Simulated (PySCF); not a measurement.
Compound: C4H10Ge.
InChI=1S/C4H10Ge/c1-4(5)2-3-4/h2-3H2,1,5H3

Level: PBE0/pcSseg-1 in PySCF, non-relativistic, on one gas-phase PBE0-D3(BJ)/def2-SVP geometry that isn't relaxed in the solvent. The solvent is an IEF-PCM continuum (Bondi radii, 1.10 Å for H, scaled by 1.2). Only the electrostatic response of the medium enters. Spin–orbit coupling is left out although an atom past zinc is present.

| run | E − E(gas) (kcal/mol) | HOMO (eV) | HOMO–LUMO gap (eV) | dipole (D) |
| --- | --- | --- | --- | --- |
| gas | 0.00 | -7.89 | 8.87 | 0.74 |
| P | -1.09 | -7.78 | 8.87 | 0.95 |
| Q | -0.91 | -7.79 | 8.87 | 0.92 |

Task: The runs were made in dichloromethane and water. Which run belongs to which solvent?

Result: P = water, Q = dichloromethane. The dielectric constants are 8.93 (dichloromethane), 78.36 (water), and the energy falls further as ε rises. In this model the ground state sees the solvent through ε alone.

Task: How constant is the ratio of the lowering to (ε − 1)/(2ε + 1)?

Result: 
```tsv
solvent	(ε − 1)/(2ε + 1)	E − E(gas) (kcal/mol)	ratio (kcal/mol)	polarisation term (kcal/mol)
dichloromethane	0.420	-0.91	-2.2	-0.96
water	0.490	-1.09	-2.2	-1.16
```

The ratio changes by +2.3 % in size from dichloromethane to water. The polarisation term is half the interaction of the solute with the induced surface charges.

Run times: 3 timed runs behind this (PBE0/pcSseg-1 NMR shielding; inputs of 15 atoms) needed 32 to 42 s of wall time each, on one thread of Arm Neoverse N1. The hosts were shared with other jobs.
